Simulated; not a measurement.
Reactions of C2H5AlF2, SMILES `[CH3][Al]([F])[CH2]F`.

Isolated molecules relaxed with PBE0-D4/def2-TZVP; ΔE leaves out vibrations. CCSD(T)/CBS adds triple-zeta CCSD(T) − MP2 to the extrapolated MP2 energy (def2 sets, frozen cores). This one scheme is used for every species, atoms too. DFT in def2-TZVPP. Open shells (•) are unrestricted, without spin–orbit coupling. Spin–orbit coupling would lower the free atoms: a little for Al, C, F. Each species was taken in one conformer, which may not be the lowest.

```
                                                                             reaction  PBE-D4 (eV)  ωB97M-V (eV)
`[CH3][Al]([F])[CH2]F` + `N[SiH2]CS[SiH3]` → `[CH3][Al]([F])[S][SiH3]` + `N[SiH2]CCF`        -1.62         -1.69
                                    `[CH3][Al]([F])[CH2]F` → Al• + 2 C• + 2 F• + 5 H•        39.49         38.94
                                        `[CH3][Al]([F])[CH2]F` → `C[CH2][Al]([F])[F]`        -2.37         -2.46
                         `[CH3][Al]([F])[CH2]F` + CH₃OH → `C[O][Al]([CH3])[F]` + `CF`        -1.54         -1.63
                           `[CH3][Al]([F])[CH2]F` + H₂O → `[CH3][Al]([OH])[F]` + `CF`        -1.57         -1.67
                                 `[CH3][Al]([F])[CH2]F` → `[CH2][Al]([CH3])[F]`• + F•         4.72          4.51
                         `[CH3][Al]([F])[CH2]F` + H₂O → `[CH3][Al]([OH])[CH2]F` + H–F         0.54          0.55
                           `[CH3][Al]([F])[CH2]F` + H₂S → `[CH3][Al]([F])[SH]` + `CF`        -1.38         -1.38
                     `[CH3][Al]([F])[CH2]F` → `[CH3][Al]([F])[F]` + `[CH2]` (triplet)         2.03          1.88
                        `[CH3][Al]([F])[CH2]F` → `F[CH2][AlH][F]` + `[CH2]` (triplet)         5.16          5.12
```

Give the CCSD(T)/CBS values in the same order. (An estimate is asked.)

Computed: -1.72, 38.93, -2.59, -1.67, -1.69, 4.49, 0.55, -1.45, 1.73, 5.08 eV.

Largest T1 diagnostic: 0.018, for Al•.

Wall-clock times of runs on species here (2 to 14 atoms): PBE-D4/def2-TZVPP single point (18 runs), 0.2 to 2.9 s each on 2 to 4 threads, plus one NVIDIA H100 GPU for one of the runs; PBE0-D4/def2-TZVP vibrational analysis (13 runs), 0.8 s to 1.7 min each on 2 to 4 threads. They ran on various AMD EPYC, Arm Neoverse and Intel Xeon processors (where recorded). Some hosts and some GPUs were shared, so the times are rough. The program was a development build.
